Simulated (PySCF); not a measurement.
## What settings do to a single point of [Dy(H2CO)2]3+

The sound run of [Dy(H2CO)2]3+ (singlet in the valence; each metal's 4f electrons, 9 of them, lie in its core potential, out of spins and levels) uses PySCF 2.14.0, RKS PBE, Dy lcecp-1-SVP with ECP55, O def2-SVP, C def2-SVP, H def2-SVP; non-relativistic Hamiltonian with scalar-relativistic core potentials where named; density fitting; no spin-orbit coupling, grid (50, 194), threshold 1e-8 Eh and 55 cycles, at the relaxed geometry:

```xyz
9

Dy    0.0000    0.0000    0.0000
O     0.0000    0.0000    2.1707
C     0.0000    0.0000    3.4336
H     0.6902   -0.6869    3.9876
H    -0.6902    0.6869    3.9876
O     0.0000    0.0000   -2.1707
C     0.0000    0.0000   -3.4336
H     0.6902    0.6869   -3.9876
H    -0.6902   -0.6869   -3.9876
```

There Dy1 has a Mulliken charge of 2.03 e and the dipole about the centre of mass is 0.00 D. Each run below changes one thing and starts from free metal ions and neutral atoms unless it says otherwise; with 55 cycles, smearing, a level shift and second-order steps follow where DIIS fails, and their cycles count. Energy shifts count from the sound run. On f atoms grids over 110 angular points are at least (60, 302).

```json
{"change": "grid (10, 14)", "outcome": "converged", "cycles": "11", "energy shift (eV)": "-10.42", "largest force component (eV/Å)": "31.19", "charge on Dy1 (e)": "1.97", "dipole about the centre of mass (D)": "0.00"}
{"change": "C3 put 0.8 Å from Dy1, limit 67 cycles", "outcome": "not converged", "cycles": "67", "energy shift (eV)": "–", "largest force component (eV/Å)": "–", "charge on Dy1 (e)": "–", "dipole about the centre of mass (D)": "–"}
{"change": "threshold 0.001", "outcome": "converged", "cycles": "7", "energy shift (eV)": "0.0021", "largest force component (eV/Å)": "0.05", "charge on Dy1 (e)": "2.04", "dipole about the centre of mass (D)": "0.00"}
```

(1) How does the run with this change end: start from a density of up to 30 smeared cycles (not counted)?

Unsound on purpose, so not properties of the compound: grid (10, 14).

Forces carry noise of the integration grid, about 0.01 to 0.03 eV/Å.

A frequency check found unstable modes (2, the lowest at -36 cm⁻¹), so the relaxed geometry is a saddle point, or these are noise. An lcecp potential fixes the number of 4f electrons, so in runs with it no electron can move into or out of that shell.

## Answers

(1) outcome converged, cycles 8, energy shift (eV) 0.0000, largest force component (eV/Å) 0.00, charge on Dy1 (e) 2.03, dipole about the centre of mass (D) 0.00.

Run times: 6 timed runs behind this (inputs of 9 atoms; 1 unconverged or failed) lasted 9.2 s to 3 min of wall time each (median 26 s), on 2 threads of AMD EPYC 7571. The hosts were shared with other jobs, which can slow a run.
